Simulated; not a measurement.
Born–Oppenheimer molecular dynamics of CH₈AlB₂N (13 atoms, charge 0, multiplicity 1). It starts from a relaxed structure.

These are results of an electronic-structure code, RKS PBE/STO-3G, not measurements.

```yaml
ensemble: NVE (velocity Verlet)
time_step: 0.5 fs
steps_asked: 163
starting_velocities_drawn_for: 700 K
masses: H 10 u
seed: 8503
```

Frames 1 fs apart, positions in Å, forces in eV/Å.

Velocities at 60.0 fs (Å/ps):

```
B -9.25 -3.49 -7.23
C -4.59 1.82 -3.59
Al 0.41 0.61 -1.20
B 3.27 -5.27 -0.05
N -6.37 -4.05 0.77
H 6.28 -2.92 13.97
H -1.34 2.61 -2.88
H 1.73 -2.02 6.96
H -0.56 2.95 1.83
H 5.09 8.22 0.85
H 4.83 5.03 -12.76
H -1.90 -7.79 7.70
H 5.66 5.25 -1.33
```

```xyz
13
Properties=species:S:1:pos:R:3:forces:R:3 time_fs=60.0 energy_less_start_eV=0.399 T=420
B -1.361 0.691 0.925 1.64 0.06 0.32
C -0.492 0.255 -0.282 -1.80 1.28 -1.11
Al 0.868 1.677 -0.206 0.11 0.37 1.19
B 0.408 -0.955 0.075 -0.88 -1.71 -1.84
N 0.343 -2.179 -0.648 -0.94 0.42 -1.04
H -0.824 0.515 1.999 -0.75 0.14 -0.56
H -2.376 1.314 0.895 0.17 -0.37 -0.25
H -0.990 0.349 -1.335 0.86 -0.56 1.75
H 1.543 2.225 1.098 -0.49 -0.54 -0.90
H 1.188 2.284 -1.541 0.10 0.01 -0.24
H 1.127 -0.953 0.945 1.15 0.17 1.36
H 0.932 -3.052 -0.486 -0.48 0.70 -0.01
H -0.362 -2.301 -1.474 1.32 0.03 1.32
13
Properties=species:S:1:pos:R:3:forces:R:3 time_fs=61.0 energy_less_start_eV=0.406 T=415
B -1.369 0.687 0.918 2.02 0.01 0.88
C -0.497 0.257 -0.286 -1.42 1.03 -0.74
Al 0.868 1.677 -0.207 0.08 0.39 1.18
B 0.411 -0.961 0.074 -1.25 -1.38 -2.09
N 0.336 -2.183 -0.647 -0.52 0.23 -0.73
H -0.818 0.512 2.013 -1.02 0.20 -1.07
H -2.377 1.316 0.892 0.07 -0.34 -0.26
H -0.988 0.346 -1.327 0.70 -0.52 1.39
H 1.542 2.227 1.100 -0.50 -0.56 -0.92
H 1.194 2.292 -1.540 0.08 -0.03 -0.20
H 1.133 -0.947 0.933 1.31 0.14 1.56
H 0.929 -3.060 -0.478 -0.65 0.90 -0.11
H -0.356 -2.296 -1.474 1.10 -0.06 1.11
13
Properties=species:S:1:pos:R:3:forces:R:3 time_fs=62.0 energy_less_start_eV=0.418 T=407
B -1.376 0.684 0.912 2.27 0.00 1.33
C -0.503 0.260 -0.291 -0.94 0.73 -0.29
Al 0.869 1.678 -0.208 0.04 0.39 1.14
B 0.413 -0.969 0.071 -1.51 -0.96 -2.16
N 0.329 -2.187 -0.647 -0.07 0.02 -0.39
H -0.813 0.509 2.026 -1.23 0.24 -1.48
H -2.378 1.318 0.889 0.01 -0.34 -0.26
H -0.985 0.344 -1.318 0.48 -0.46 0.93
H 1.541 2.230 1.100 -0.51 -0.57 -0.93
H 1.199 2.301 -1.540 0.07 -0.07 -0.15
H 1.139 -0.942 0.923 1.37 0.11 1.63
H 0.927 -3.066 -0.470 -0.81 1.08 -0.21
H -0.349 -2.291 -1.474 0.82 -0.16 0.83
13
Properties=species:S:1:pos:R:3:forces:R:3 time_fs=63.0 energy_less_start_eV=0.432 T=397
B -1.381 0.680 0.907 2.40 0.03 1.68
C -0.510 0.264 -0.296 -0.41 0.41 0.25
Al 0.869 1.679 -0.208 -0.01 0.38 1.07
B 0.413 -0.977 0.067 -1.62 -0.48 -2.04
N 0.322 -2.191 -0.648 0.38 -0.21 -0.04
H -0.810 0.507 2.037 -1.38 0.27 -1.80
H -2.380 1.320 0.885 -0.01 -0.35 -0.24
H -0.982 0.340 -1.308 0.21 -0.39 0.39
H 1.539 2.231 1.100 -0.50 -0.58 -0.91
H 1.204 2.309 -1.539 0.05 -0.11 -0.09
H 1.147 -0.937 0.914 1.31 0.07 1.57
H 0.923 -3.072 -0.463 -0.93 1.21 -0.31
H -0.341 -2.286 -1.473 0.51 -0.26 0.48
13
Properties=species:S:1:pos:R:3:forces:R:3 time_fs=64.0 energy_less_start_eV=0.452 T=383
B -1.383 0.677 0.903 2.40 0.10 1.92
C -0.518 0.268 -0.300 0.17 0.10 0.83
Al 0.869 1.680 -0.207 -0.07 0.36 0.96
B 0.412 -0.985 0.060 -1.57 0.05 -1.73
N 0.316 -2.195 -0.648 0.79 -0.43 0.30
H -0.807 0.505 2.046 -1.47 0.28 -2.03
H -2.381 1.321 0.882 0.01 -0.38 -0.22
H -0.978 0.337 -1.297 -0.10 -0.31 -0.22
H 1.537 2.232 1.099 -0.48 -0.57 -0.87
H 1.210 2.317 -1.539 0.02 -0.15 -0.03
H 1.156 -0.931 0.906 1.15 0.03 1.38
H 0.919 -3.076 -0.456 -1.01 1.30 -0.39
H -0.332 -2.281 -1.471 0.17 -0.36 0.09
13
Properties=species:S:1:pos:R:3:forces:R:3 time_fs=65.0 energy_less_start_eV=0.477 T=366
B -1.384 0.673 0.902 2.29 0.20 2.08
C -0.525 0.272 -0.304 0.74 -0.20 1.42
Al 0.870 1.681 -0.207 -0.13 0.33 0.83
B 0.410 -0.994 0.052 -1.38 0.60 -1.25
N 0.309 -2.199 -0.648 1.13 -0.62 0.60
H -0.806 0.503 2.054 -1.51 0.28 -2.18
H -2.382 1.323 0.878 0.07 -0.43 -0.20
H -0.975 0.333 -1.287 -0.43 -0.22 -0.85
H 1.534 2.233 1.096 -0.45 -0.56 -0.81
H 1.215 2.325 -1.539 0.00 -0.20 0.04
H 1.167 -0.926 0.900 0.89 -0.03 1.10
H 0.913 -3.079 -0.449 -1.05 1.32 -0.45
H -0.323 -2.276 -1.469 -0.18 -0.47 -0.32
13
Properties=species:S:1:pos:R:3:forces:R:3 time_fs=66.0 energy_less_start_eV=0.505 T=345
B -1.382 0.670 0.902 2.09 0.33 2.15
C -0.532 0.276 -0.307 1.28 -0.48 1.95
Al 0.870 1.683 -0.206 -0.19 0.30 0.68
B 0.406 -1.002 0.043 -1.07 1.13 -0.67
N 0.304 -2.204 -0.648 1.36 -0.76 0.83
H -0.807 0.501 2.059 -1.51 0.27 -2.26
H -2.383 1.323 0.874 0.17 -0.50 -0.16
H -0.972 0.329 -1.278 -0.75 -0.13 -1.45
H 1.531 2.233 1.093 -0.42 -0.54 -0.73
H 1.220 2.332 -1.538 -0.02 -0.25 0.11
H 1.178 -0.921 0.895 0.57 -0.09 0.75
H 0.907 -3.081 -0.443 -1.02 1.27 -0.48
H -0.315 -2.272 -1.468 -0.49 -0.57 -0.72
13
Properties=species:S:1:pos:R:3:forces:R:3 time_fs=67.0 energy_less_start_eV=0.532 T=327
B -1.379 0.667 0.904 1.81 0.48 2.15
C -0.538 0.280 -0.308 1.74 -0.71 2.36
Al 0.871 1.684 -0.205 -0.24 0.26 0.51
B 0.401 -1.008 0.034 -0.68 1.62 -0.05
N 0.299 -2.209 -0.647 1.47 -0.80 0.97
H -0.809 0.500 2.062 -1.47 0.26 -2.26
H -2.384 1.323 0.869 0.29 -0.58 -0.12
H -0.970 0.325 -1.270 -1.03 -0.05 -1.95
H 1.528 2.232 1.090 -0.37 -0.50 -0.63
H 1.226 2.340 -1.538 -0.05 -0.29 0.18
H 1.190 -0.915 0.890 0.23 -0.16 0.39
H 0.899 -3.082 -0.437 -0.94 1.15 -0.49
H -0.306 -2.269 -1.467 -0.75 -0.67 -1.06
13
Properties=species:S:1:pos:R:3:forces:R:3 time_fs=68.0 energy_less_start_eV=0.548 T=315
B -1.373 0.665 0.907 1.48 0.63 2.06
C -0.542 0.283 -0.308 2.08 -0.90 2.56
Al 0.871 1.685 -0.204 -0.29 0.22 0.33
B 0.396 -1.014 0.024 -0.25 2.02 0.57
N 0.296 -2.214 -0.646 1.42 -0.73 1.00
H -0.812 0.499 2.063 -1.40 0.24 -2.19
H -2.385 1.323 0.865 0.43 -0.66 -0.07
H -0.968 0.320 -1.264 -1.23 0.02 -2.27
H 1.524 2.231 1.086 -0.32 -0.46 -0.51
H 1.231 2.347 -1.537 -0.08 -0.34 0.24
H 1.202 -0.910 0.886 -0.11 -0.23 0.05
H 0.891 -3.081 -0.432 -0.79 0.94 -0.47
H -0.299 -2.266 -1.468 -0.93 -0.75 -1.30
13
Properties=species:S:1:pos:R:3:forces:R:3 time_fs=69.0 energy_less_start_eV=0.548 T=316
B -1.367 0.663 0.913 1.10 0.77 1.90
C -0.545 0.285 -0.305 2.27 -1.04 2.51
Al 0.871 1.687 -0.202 -0.34 0.18 0.14
B 0.391 -1.018 0.014 0.19 2.28 1.13
N 0.293 -2.221 -0.643 1.21 -0.51 0.91
H -0.817 0.498 2.062 -1.29 0.21 -2.05
H -2.385 1.322 0.861 0.58 -0.73 -0.01
H -0.968 0.316 -1.260 -1.33 0.08 -2.36
H 1.520 2.229 1.081 -0.26 -0.41 -0.38
H 1.236 2.354 -1.536 -0.11 -0.38 0.30
H 1.214 -0.905 0.882 -0.43 -0.29 -0.25
H 0.882 -3.080 -0.427 -0.58 0.65 -0.42
H -0.293 -2.264 -1.469 -1.02 -0.82 -1.42
13
Properties=species:S:1:pos:R:3:forces:R:3 time_fs=70.0 energy_less_start_eV=0.529 T=329
B -1.359 0.662 0.920 0.70 0.90 1.65
C -0.546 0.287 -0.300 2.30 -1.13 2.21
Al 0.871 1.689 -0.201 -0.37 0.15 -0.05
B 0.385 -1.019 0.006 0.61 2.38 1.59
N 0.291 -2.227 -0.641 0.86 -0.11 0.71
H -0.823 0.497 2.059 -1.14 0.18 -1.82
H -2.385 1.320 0.856 0.72 -0.80 0.05
H -0.970 0.312 -1.258 -1.33 0.13 -2.21
H 1.515 2.228 1.076 -0.19 -0.35 -0.24
H 1.241 2.360 -1.535 -0.14 -0.42 0.36
H 1.225 -0.900 0.878 -0.69 -0.34 -0.50
H 0.872 -3.078 -0.422 -0.31 0.29 -0.33
H -0.287 -2.263 -1.472 -1.01 -0.88 -1.42
13
Properties=species:S:1:pos:R:3:forces:R:3 time_fs=71.0 energy_less_start_eV=0.498 T=351
B -1.351 0.661 0.929 0.30 1.01 1.29
C -0.545 0.287 -0.294 2.17 -1.15 1.69
Al 0.871 1.690 -0.199 -0.40 0.11 -0.24
B 0.381 -1.019 -0.001 0.99 2.31 1.93
N 0.290 -2.234 -0.637 0.38 0.44 0.42
H -0.830 0.497 2.054 -0.96 0.15 -1.50
H -2.384 1.318 0.852 0.84 -0.85 0.11
H -0.972 0.308 -1.259 -1.22 0.17 -1.84
H 1.510 2.225 1.071 -0.12 -0.28 -0.08
H 1.246 2.366 -1.534 -0.16 -0.46 0.40
H 1.236 -0.896 0.874 -0.91 -0.38 -0.68
H 0.863 -3.076 -0.418 0.01 -0.14 -0.22
H -0.282 -2.263 -1.476 -0.93 -0.93 -1.29
```

Of the whole run (82 fs, mean temperature of the second half 369 K): The conserved energy stayed within 0.16 meV per atom of its start (net change 0.074 meV per atom), so the integration is sound. The temperature averaged 0.53 of the 700 K drawn at the start: a run that starts near a minimum puts about half its kinetic energy into the potential. A run of 0.082 ps of so small a system gives no equilibrium averages. Limits of this set-up: minimal basis.

Time of the run: 15 min on 1 thread of Intel(R) Xeon(R) Processor @ 2.50GHz (Skylake/Cascade Lake), on a shared host, peak memory 0.096 GiB.
